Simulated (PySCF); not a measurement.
**Splitting trees**

Cartesian coordinates in Å; atom numbers follow the order of the lines, from 1:
```xyz
5

F    -0.627    1.381   -0.274
Ge    0.148   -0.164   -0.127
Br    2.409    0.201   -0.117
H    -0.268   -0.747    1.225
H    -0.220   -0.970   -1.375
```

Level of theory: structure optimised with PBE0-D3(BJ)/def2-SVP, couplings computed with B3LYP/pcJ-1 (pcSseg-1 on Br, pcSseg-1 on Ge), NMR shieldings at PBE0/pcSseg-1/GIAO, in PySCF 2.14.0 with density-fitted response routines (in vacuum, relativity neglected, equivalent nuclei averaged, one computed conformer).

Shifts are taken against calculated references (same method and geometry level): $^{1}$H (σref 31.27) against TMS; CFCl3 for $^{19}$F (σref 177.25).

Spectrometer: 500 MHz for $^{1}$H. First-order analysis; couplings under 1 Hz (under 4 Hz in carbon signals) are ignored, and nearly equal couplings are merged; the smaller ones broaden or split the lines further.

Task: What pattern does H4/H5 show ($^{1}$H)?

Result: A doublet at δ 6.24: 41.0 Hz to F1 (1 × $^{19}$F, 2 bonds away). Lines in Hz from the centre (relative intensity): +20.5 (1), -20.5 (1). The outer lines are 41.0 Hz apart, the sum of the couplings kept, or 0.082 ppm at this field.

Task: What pattern does F1 show ($^{19}$F)?

Result: A triplet at δ -184.5: 41.0 Hz to H4/H5 (2 × $^{1}$H, 2 bonds away). Lines in Hz from the centre (relative intensity): +41.0 (1), +0.0 (2), -41.0 (1). The outer lines are 82.0 Hz apart, the sum of the couplings kept, or 0.174 ppm at this field.

Relativistic effects, spin–orbit coupling among them, are left out; they matter for Br, Ge and for the light atoms bonded to it.

Of two timed runs behind this (inputs of 5 atoms), the shorter needed 6.4 s of wall time and the longer 10 s, on one thread of Arm Neoverse V2. Of these: PBE0/pcSseg-1 NMR shielding, 6.4 s. The hosts were shared with other jobs, which can slow a run.
